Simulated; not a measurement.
Results of a calculation; reference values are marked as such.
Lr, configuration [Rn] 5f14 7s2 7p1 (the NIST ground configuration).

Code: a radial shooting solver on a logarithmic mesh with Libxc functionals. Model: scalar-relativistic Kohn-Sham, PBEsol, spin-unpolarised, spherical densities, point nucleus.

Energy parts (hartree):
| part | energy |
|---|---|
| total | -37540.6003 |
| kinetic | 47033.7285 |
| electron-nucleus | -97711.1602 |
| Hartree | 13711.0101 |
| exchange-correlation | -574.1787 |

Orbitals (lengths in bohr, moments of r in powers of bohr):
orbital  occ.  eigenvalue (hartree)       <r^4>   <1/r>      <r^2>
1s          2             -5670.609   1.032e-07   154.8  0.0001856
2s          2             -1109.587  0.00001331   36.46   0.002733
2p          6             -875.5976  0.00001404   27.98   0.002641
3s          2             -289.8538   0.0004696   13.22    0.01761
3p          6             -226.6176   0.0006263   10.89    0.02000
3d         10             -181.8743   0.0004933   9.951    0.01686
4s          2             -78.55071    0.009000   5.787    0.07947
4p          6             -58.04168     0.01352   4.887    0.09664
4d         10             -40.99203     0.01652   4.401     0.1043
4f         14             -24.08140     0.01621   4.059    0.09726
5s          2             -18.46018      0.1418   2.697     0.3190
5p          6             -11.82537      0.2482   2.261     0.4182
5d         10              -5.89936      0.4696   1.903     0.5597
5f         14              -0.52706       3.085   1.346      1.197
6s          2              -2.71177       3.371   1.142      1.529
6p          6              -1.19160       9.918  0.8610      2.548
7s          2              -0.24285       244.1  0.3770      12.49
7p          1              -0.06972        1586  0.2393      30.74

The highest occupied level is 7p at -1.897 eV. Summed over all electrons, <r^2> = 103.1 bohr^2, which gives a Langevin (diamagnetic) susceptibility term of -81.6 x 10^-6 cm^3/mol.

Time and hardware: the run behind this took 0.24 s (wall time) on one thread (processor not recorded).
